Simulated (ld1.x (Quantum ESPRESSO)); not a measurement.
**Building the PAW potential for polonium (Po) (PBE, scalar-relativistic).**

Input for ld1.x (Quantum ESPRESSO) 7.5:

```
&input
   title='Po', zed=84., rel=1, dft='PBE', iswitch=3,
   config='[Xe] 4f14 5d10 6s1 6p5',
   nld=3, rlderiv=3.05, eminld=-5.0, emaxld=5.0, deld=0.02
 /
 &inputp
   pseudotype=3, lpaw=.true., tm=.true., lloc=-1, rcloc=1.95,
   nlcc=.true., new_core_ps=.true., rcore=1.30,
   which_augfun='PSQ', rmatch_augfun_nc=.true.,
   file_pseudopw='Po.UPF', file_wfcaegen='ae.wfc', file_wfcncgen='nc.wfc', file_beta='beta', file_chi='chi', file_wfcusgen='us.wfc'
 /
6
6S  1  0   1.00   0.00  1.40  1.80  0.0
6S  1  0   0.00   0.80  1.40  1.80  0.0
6P  2  1   5.00   0.00  2.35  2.80  0.0
6P  2  1   0.00   0.25  2.35  2.80  0.0
5D  3  2  10.00   0.00  1.00  1.35  0.0
5D  3  2   0.00  -1.85  1.00  1.35  0.0
 &test
   configts(1)='5d10 6s1 6p5'
 /
```

Command:

```bash
ld1.x < Po.in > Po.out
```

The program printed (shortened: banner, matrices, multipoles, cross overlaps and the repeated all-electron block are left out):

```
Program LD1 v.7.5
     --------------------------- All-electron run ----------------------------

     Po
     scalar relativistic calculation

     atomic number is 84.00
     dft =PBE   lsd =0 sic =0 latt =0  beta=0.20 tr2=1.0E-14
     Exchange-correlation= PBE
                           (   1   4   3   4   0   0   0)
     mesh =1283 r(mesh) =  98.90732 a.u. xmin = -7.00 dx = 0.01250
     1 Ry =  13.60569312 eV, c = 137.03599908

     n l     nl                  e(Ry)          e(Ha)          e(eV)
     1 0     1S 1( 2.00)     -6856.8580     -3428.4290    -93292.3055
     2 0     2S 1( 2.00)     -1237.6209      -618.8104    -16838.6898
     2 1     2P 1( 6.00)     -1055.3593      -527.6797    -14358.8952
     3 0     3S 1( 2.00)      -300.4683      -150.2341     -4088.0793
     3 1     3P 1( 6.00)      -248.5990      -124.2995     -3382.3621
     4 0     4S 1( 2.00)       -69.9799       -34.9900      -952.1256
     4 1     4P 1( 6.00)       -52.9947       -26.4973      -721.0295
     3 2     3D 1(10.00)      -197.4077       -98.7038     -2685.8684
     5 0     5S 1( 2.00)       -12.7611        -6.3805      -173.6232
     5 1     5P 1( 6.00)        -7.9293        -3.9646      -107.8834
     4 2     4D 1(10.00)       -33.8581       -16.9291      -460.6634
     4 3     4F 1(14.00)       -12.8523        -6.4261      -174.8639
     5 2     5D 1(10.00)        -2.5578        -1.2789       -34.8012
     6 0     6S 1( 1.00)        -1.3146        -0.6573       -17.8855
     6 1     6P 1( 5.00)        -0.4604        -0.2302        -6.2636

     final scf error:  4.6E-15 reached in  26 iterations

     Etot =  -44384.597246 Ry,  -22192.298623 Ha, -603883.209513 eV

     Ekin =   50551.590302 Ry,   25275.795151 Ha,  687789.424532 eV
     Encl = -111097.794839 Ry,  -55548.897420 Ha,-1511562.503226 eV
     Eh   =   16967.049885 Ry,    8483.524943 Ha,  230848.473941 eV
     Exc  =    -805.442594 Ry,    -402.721297 Ha,  -10958.604760 eV

     normalization and overlap integrals

     s(1S/1S) =  1.000000  <r> =   0.0155  <r2> =    0.0003  r(max) =   0.0095
     s(2S/2S) =  1.000000  <r> =   0.0654  <r2> =    0.0051  r(max) =   0.0554
     s(2P/2P) =  1.000000  <r> =   0.0597  <r2> =    0.0044  r(max) =   0.0465
     s(3S/3S) =  1.000000  <r> =   0.1687  <r2> =    0.0326  r(max) =   0.1563
     s(3P/3P) =  1.000000  <r> =   0.1711  <r2> =    0.0340  r(max) =   0.1563
     s(4S/4S) =  1.000000  <r> =   0.3700  <r2> =    0.1544  r(max) =   0.3479
     s(4P/4P) =  1.000000  <r> =   0.3954  <r2> =    0.1775  r(max) =   0.3703
     s(3D/3D) =  1.000000  <r> =   0.1551  <r2> =    0.0281  r(max) =   0.1280
     s(5S/5S) =  1.000000  <r> =   0.8091  <r2> =    0.7327  r(max) =   0.7552
     s(5P/5P) =  1.000000  <r> =   0.9203  <r2> =    0.9533  r(max) =   0.8346
     s(4D/4D) =  1.000000  <r> =   0.4143  <r2> =    0.1979  r(max) =   0.3750
     s(4F/4F) =  1.000000  <r> =   0.4290  <r2> =    0.2190  r(max) =   0.3351
     s(5D/5D) =  1.000000  <r> =   1.1703  <r2> =    1.5773  r(max) =   0.9942
     s(6S/6S) =  1.000000  <r> =   2.0344  <r2> =    4.6705  r(max) =   1.7668
     s(6P/6P) =  1.000000  <r> =   2.7522  <r2> =    8.7129  r(max) =   2.2686

     ------------------------ End of All-electron run ------------------------

     --------------------- Generating PAW atomic setup --------------------

      Generating local potential from pseudized AE potential:
      Matching radius rcloc =   1.9500

      Local pseudo, rcloc= 1.953 Estimated cut-off energy=     6.57 Ry

      Computing core charge for nlcc:

       r > 1.31 : true rho core
      Core charge pseudized with two Bessel functions
      Integrated core pseudo-charge :  13.15
      Wfc-us  6S rcutus= 1.812  Estimated cut-off energy=    13.67 Ry
      Wfc-us  6S rcutus= 1.812  Estimated cut-off energy=    16.96 Ry
      Wfc-us  6P rcutus= 2.771  Estimated cut-off energy=    10.17 Ry
      Wfc-us  6P rcutus= 2.771  Estimated cut-off energy=    12.26 Ry
      Wfc-us  5D rcutus= 1.342  Estimated cut-off energy=    64.67 Ry
      Wfc-us  5D rcutus= 1.342  Estimated cut-off energy=    67.01 Ry

     Required augmentation: PSQ   radius:    2.800000

     Q pseudized with Bessel functions
     Expected ecutrho=     377.5078 due to l1=  2   l2=  2

     Estimated PAW energy = -943.244004 Ryd

     ------------------- End of pseudopotential generation -------------------

     Computing logarithmic derivative in   3.04333
     Computing logarithmic derivative in   3.04333
     Computing the partial wave expansion
     R is outside the sphere for l=    0 j= 0.00
     R is outside the sphere for l=    0 j= 0.00
     R is outside the sphere for l=    1 j= 0.00
     R is outside the sphere for l=    1 j= 0.00
     R is outside the sphere for l=    2 j= 0.00
     R is outside the sphere for l=    2 j= 0.00

     ---------------------- Testing the pseudopotential ----------------------

     Po
     scalar relativistic calculation

     atomic number is 84.00   valence charge is 16.00
     dft = SLA  PW   PBX  PBC   lsd =0 sic =0 latt =0  beta=0.20 tr2=1.0E-14
     mesh =1283 r(mesh) =  98.90732 xmin = -7.00 dx = 0.01250

     n l     nl             e AE (Ry)        e PS (Ry)    De AE-PS (Ry)
     3 2     5D   1(10.00)       -2.55784       -2.55784        0.00000
     1 0     6S   1( 1.00)       -1.31456       -1.31456        0.00001
     2 1     6P   1( 5.00)       -0.46037       -0.46037        0.00000

     eps = 1.5E-16  iter =  4

     Etot =  -44384.597246 Ry,  -22192.298623 Ha, -603883.209513 eV
     Etotps =  -943.244025 Ry,    -471.622012 Ha,  -12833.488743 eV

     Ekin =     335.130437 Ry,     167.565218 Ha,    4559.681878 eV
     Encl =    -614.105634 Ry,    -307.052817 Ha,   -8355.332803 eV
     Ehrt =     141.173759 Ry,      70.586879 Ha,    1920.766841 eV
     Ecxc =    -805.442586 Ry,    -402.721293 Ha,  -10958.604658 eV
     (Ecc =     -27.601973 Ry,     -13.800987 Ha,    -375.543977 eV)

     ---------------------- End of pseudopotential test ----------------------
```

Generation and configuration tests took about 3.6 s on one core of a shared server CPU.

Transferability test of the new file with ld1.x, input:

```
&input
   title='Po', zed=84., rel=1, dft='PBE', iswitch=2,
   config='[Xe] 4f14 5d10 6s1 6p5'
 /
 &test
   file_pseudo='Po.UPF', nconf=8,
   configts(1)='5d10 6s1 6p5',
   configts(2)='5d10 6s2 6p4',
   configts(3)='5d10 6s2 6p3',
   configts(4)='5d10 6s2 6p2',
   configts(5)='5d10 6s2 6p4.3',
   configts(6)='5d9 6s2 6p5',
   configts(7)='5d10 6s0 6p6',
   configts(8)='5d10 6s2 6p3.5'
 /
```

```bash
ld1.x < Po.test.in > Po.test.out
```

Pseudopotential blocks of its output, shortened (energy terms left out):

```
     ---------------------- Testing the pseudopotential ----------------------

     n l     nl             e AE (Ry)        e PS (Ry)    De AE-PS (Ry)
     3 2     5D   1(10.00)       -2.55784       -2.55784        0.00000
     1 0     6S   1( 1.00)       -1.31456       -1.31456        0.00001
     2 1     6P   1( 5.00)       -0.46037       -0.46037        0.00000

     eps = 1.5E-16  iter =  4

     Etot =  -44384.597246 Ry,  -22192.298623 Ha, -603883.209513 eV
     Etotps =  -943.244025 Ry,    -471.622012 Ha,  -12833.488743 eV

     ---------------------- End of pseudopotential test ----------------------

          ---------------------- Testing the pseudopotential ----------------------

     n l     nl             e AE (Ry)        e PS (Ry)    De AE-PS (Ry)
     3 2     5D   1(10.00)       -2.44229       -2.44278        0.00049
     1 0     6S   1( 2.00)       -1.24302       -1.24325        0.00023
     2 1     6P   1( 4.00)       -0.41319       -0.41315       -0.00004

     eps = 4.4E-15  iter = 11

     Etot =  -44385.439249 Ry,  -22192.719625 Ha, -603894.665552 eV
     Etotps =  -944.086372 Ry,    -472.043186 Ha,  -12844.949459 eV
     dEtot_ae =      -0.842003 Ry
     dEtot_ps =      -0.842347 Ry,   Delta E=       0.000344 Ry

     ---------------------- End of pseudopotential test ----------------------

          ---------------------- Testing the pseudopotential ----------------------

     n l     nl             e AE (Ry)        e PS (Ry)    De AE-PS (Ry)
     3 2     5D   1(10.00)       -3.06993       -3.07052        0.00059
     1 0     6S   1( 2.00)       -1.83613       -1.83641        0.00028
     2 1     6P   1( 3.00)       -0.95326       -0.95324       -0.00002

     eps = 3.4E-15  iter =  9

     Etot =  -44384.762375 Ry,  -22192.381188 Ha, -603885.456212 eV
     Etotps =  -943.409207 Ry,    -471.704604 Ha,  -12835.736163 eV
     dEtot_ae =      -0.165129 Ry
     dEtot_ps =      -0.165182 Ry,   Delta E=       0.000053 Ry

     ---------------------- End of pseudopotential test ----------------------

          ---------------------- Testing the pseudopotential ----------------------

     n l     nl             e AE (Ry)        e PS (Ry)    De AE-PS (Ry)
     3 2     5D   1(10.00)       -3.78316       -3.78390        0.00074
     1 0     6S   1( 2.00)       -2.49657       -2.49693        0.00036
     2 1     6P   1( 2.00)       -1.55497       -1.55501        0.00005

     eps = 2.8E-15  iter = 11

     Etot =  -44383.513257 Ry,  -22191.756629 Ha, -603868.461098 eV
     Etotps =  -942.159472 Ry,    -471.079736 Ha,  -12818.732643 eV
     dEtot_ae =       1.083989 Ry
     dEtot_ps =       1.084553 Ry,   Delta E=      -0.000565 Ry

     ---------------------- End of pseudopotential test ----------------------

          ---------------------- Testing the pseudopotential ----------------------

     n l     nl             e AE (Ry)        e PS (Ry)    De AE-PS (Ry)
     3 2     5D   1(10.00)       -2.27541       -2.27587        0.00047
     1 0     6S   1( 2.00)       -1.08273       -1.08295        0.00022
     2 1     6P   1( 4.30)       -0.26701       -0.26697       -0.00004

     eps = 7.5E-15  iter = 14

     Etot =  -44385.541015 Ry,  -22192.770507 Ha, -603896.050142 eV
     Etotps =  -944.188174 Ry,    -472.094087 Ha,  -12846.334540 eV
     dEtot_ae =      -0.943769 Ry
     dEtot_ps =      -0.944149 Ry,   Delta E=       0.000380 Ry

     ---------------------- End of pseudopotential test ----------------------

          ---------------------- Testing the pseudopotential ----------------------

     n l     nl             e AE (Ry)        e PS (Ry)    De AE-PS (Ry)
     3 2     5D   1( 9.00)       -2.77247       -2.77178       -0.00069
     1 0     6S   1( 2.00)       -1.38326       -1.38127       -0.00198
     2 1     6P   1( 5.00)       -0.48565       -0.48593        0.00028

     eps = 7.8E-15  iter = 21

     Etot =  -44383.281949 Ry,  -22191.640974 Ha, -603865.313985 eV
     Etotps =  -941.926999 Ry,    -470.963500 Ha,  -12815.569694 eV
     dEtot_ae =       1.315297 Ry
     dEtot_ps =       1.317026 Ry,   Delta E=      -0.001729 Ry

     ---------------------- End of pseudopotential test ----------------------

          ---------------------- Testing the pseudopotential ----------------------

     n l     nl             e AE (Ry)        e PS (Ry)    De AE-PS (Ry)
     3 2     5D   1(10.00)       -2.66814       -2.66576       -0.00239
     1 0     6S   1( 0.00)       -1.38156       -1.38077       -0.00079
     2 1     6P   1( 6.00)       -0.50474       -0.50475        0.00001

     eps = 2.2E-16  iter = 10

     Etot =  -44383.731763 Ry,  -22191.865882 Ha, -603871.434025 eV
     Etotps =  -942.378723 Ry,    -471.189361 Ha,  -12821.715705 eV
     dEtot_ae =       0.865482 Ry
     dEtot_ps =       0.865302 Ry,   Delta E=       0.000180 Ry

     ---------------------- End of pseudopotential test ----------------------

          ---------------------- Testing the pseudopotential ----------------------

     n l     nl             e AE (Ry)        e PS (Ry)    De AE-PS (Ry)
     3 2     5D   1(10.00)       -2.74377       -2.74430        0.00054
     1 0     6S   1( 2.00)       -1.52960       -1.52985        0.00025
     2 1     6P   1( 3.50)       -0.67419       -0.67416       -0.00003

     eps = 3.6E-15  iter = 10

     Etot =  -44385.168357 Ry,  -22192.584178 Ha, -603890.979873 eV
     Etotps =  -943.815369 Ry,    -471.907684 Ha,  -12841.262272 eV
     dEtot_ae =      -0.571111 Ry
     dEtot_ps =      -0.571344 Ry,   Delta E=       0.000233 Ry

     ---------------------- End of pseudopotential test ----------------------
```
